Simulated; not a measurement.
Reaction (ligand exchange at a Zn–C bond): `O[SiH2][CH2][ZnH]` + `CNC` → `C[N](C)[ZnH]` + `C[SiH2]O`

Program: an electronic-structure code. Geometries: PBE0-D4/def2-TZVP. ΔE: electronic, gas phase. CCSD(T)/CBS is the MP2 limit (def2-TZVPP, def2-QZVPP) plus CCSD(T) − MP2 in def2-TZVPP, frozen cores. This one scheme is used for every species. DFT in def2-TZVPP. Scalar relativity is left out up to krypton. One conformer a species, not always the lowest.

`O[SiH2][CH2][ZnH]`:

Cartesian coordinates in Å:
```
O -1.101 -1.063 0.231
Si -0.495 -0.047 -0.957
C 0.878 0.801 -0.086
Zn 0.793 0.007 1.717
H -1.845 -1.635 0.036
H -0.070 -0.875 -2.122
H -1.587 0.860 -1.414
H 1.854 0.604 -0.537
H 0.741 1.883 -0.027
H 0.833 -0.535 3.160
```

`CNC`:

```xyz
10

C     0.877    0.721   -0.413
N    -0.485    0.243   -0.459
C    -0.712   -0.883    0.418
H     0.984    1.605   -1.046
H     1.547   -0.049   -0.806
H     1.230    0.977    0.602
H    -1.120    0.994   -0.223
H    -0.127   -1.739    0.068
H    -1.765   -1.170    0.391
H    -0.429   -0.698    1.469
```

`C[N](C)[ZnH]`:

```xyz
11

C     1.140    0.540    0.381
N    -0.188    0.048    0.142
C    -0.262   -0.762   -1.043
Zn   -1.609    0.405    1.213
H     1.183    1.155    1.285
H     1.867   -0.279    0.508
H     1.506    1.162   -0.453
H     0.399   -1.642   -0.983
H    -1.277   -1.130   -1.215
H     0.038   -0.201   -1.945
H    -2.799    0.704    2.111
```

`C[SiH2]O`:

```xyz
9

C    -0.753   -0.893    0.106
Si    0.269    0.655    0.280
O     1.660    0.601   -0.608
H    -1.640   -0.834    0.744
H    -0.180   -1.775    0.401
H    -1.094   -1.034   -0.923
H     0.717    0.830    1.684
H    -0.560    1.829   -0.123
H     1.581    0.623   -1.562
```

```csv
level,ΔE (kJ/mol)
ωB97X-V,-2.3
B2PLYP,-7.8
HF/def2-QZVPP,-3.1
SCS-MP2/def2-QZVPP,-7.1
```

Task: What does CCSD(T)/CBS give? (Best estimate.)

Result: the program gave: -2.5 kJ/mol. The listed levels differ from it by 0.2, -5.3, -0.6, -4.6 kJ/mol.

Largest T1 diagnostic among the species: 0.015.

From PBE to PBE0 (25 % exact exchange), in def2-TZVPP and without D4, ΔE moves by +4.9 kJ/mol.

Wall times of runs on species here (9 to 11 atoms): PBE0-D4/def2-TZVPP single point (4 runs), 1.8 to 3.8 s each on 2 to 4 threads; wB97X-V/def2-TZVPP single point (4 runs), 4.9 to 10 s each on 2 to 4 threads; MP2/def2-QZVPP single point, 12 s on 2 threads; PBE0-D4/def2-TZVP relaxation (4 runs), 12 to 37 s each on 2 to 4 threads; CCSD(T)/def2-TZVPP single point (2 runs), 26 to 56 s each on 2 threads; PBE0-D4/def2-TZVP vibrational analysis (3 runs), 67 s to 2.1 min each on 2 to 4 threads. They ran on Arm Neoverse V1 or Arm Neoverse V2 (where recorded). Some hosts were shared, and the program was a development build.
